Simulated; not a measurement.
`C[SiH](C)[NH][GaH2]` + HI → `C[SiH](C)I` + `[NH2][GaH2]` at 400 K and 1 bar (ligand exchange at the Si–N bond).

Calculated with an electronic-structure code (gas phase, PBE0-D4/def2-TZVP geometries, no zero-point term in ΔE). CBS: MP2 limit from def2 TZ/QZ plus the TZ coupled-cluster correction, frozen cores. def2 core potentials past Kr. For Ga, I outer-core shells are correlated without core-valence functions, which leaves a few kJ/mol of doubt a bond. Scalar relativity is left out up to krypton. One conformer a species, not always the lowest.

| species | CCSD(T)/CBS energy (Eh) | H − E (kJ/mol) | S (J/(mol·K)) |
| --- | --- | --- | --- |
| `C[SiH](C)[NH][GaH2]` | -2349.91257 | 338.8 | 447.4 |
| HI | -298.03592 | 25.7 | 215.0 |
| `C[SiH](C)I` | -666.90817 | 251.4 | 389.1 |
| `[NH2][GaH2]` | -1981.05479 | 122.4 | 284.4 |

H − E and S are ideal-gas, rigid-rotor, harmonic terms from PBE0-D4/def2-TZVP, for one conformer and one mirror image of each species. 1 Eh = 2625.50 kJ/mol, R = 8.31446 J/(mol·K).

Task: By hand: ΔE, ΔH, ΔS and ΔG.

Result: ΔE = (-666.90817) + (-1981.05479) − (-2349.91257) − (-298.03592) = -0.01447 Eh = -38.0 kJ/mol. Δ(H − E) = 251.4 + 122.4 − 338.8 − 25.7 = 9.3, so ΔH = -28.7 kJ/mol. ΔS = 389.1 + 284.4 − 447.4 − 215.0 = 11.1 J/(mol·K). ΔG = -28.7 − 400 × (11.1)/1000 = -33.1 kJ/mol.

Task: By hand: the equilibrium constant, and the temperature at which ΔG would vanish if ΔH and ΔS stayed fixed.

Result: log₁₀ K = −ΔG/(RT ln 10) = 4.3. ΔH and −TΔS have one sign here, so there is no such temperature.

The number of gas molecules stays the same, so ΔS is small and ΔH decides. A doubt of 5 kJ/mol in ΔE shifts log₁₀ K by 0.7 here. Other conformers and mirror images would add mixing entropy, several J/(mol·K) or more a flexible species. Modes under 60 cm⁻¹, often nearly free rotors, make the harmonic entropy too high. These are equilibria of isolated gas molecules and say nothing of rates. Largest T1 diagnostic: 0.014 (customary marks: 0.02 for closed shells, 0.045 for open ones).

ΔS is within the doubt of such terms, so its sign, and with it that verdict, could turn.

Wall-clock times of runs on species here (2 to 15 atoms): PBE0-D4/def2-TZVP relaxation (4 runs), 2 to 73 s each on 2 to 4 threads, plus one NVIDIA H100 GPU for one of the runs; PBE0-D4/def2-TZVP vibrational analysis (4 runs), 3.6 s to 4.5 min each on 2 to 4 threads, plus one NVIDIA H100 GPU for one of the runs. They ran on various AMD EPYC and Arm Neoverse processors (where recorded). Some hosts and some GPUs were shared, so the times are rough. The program was a development build.
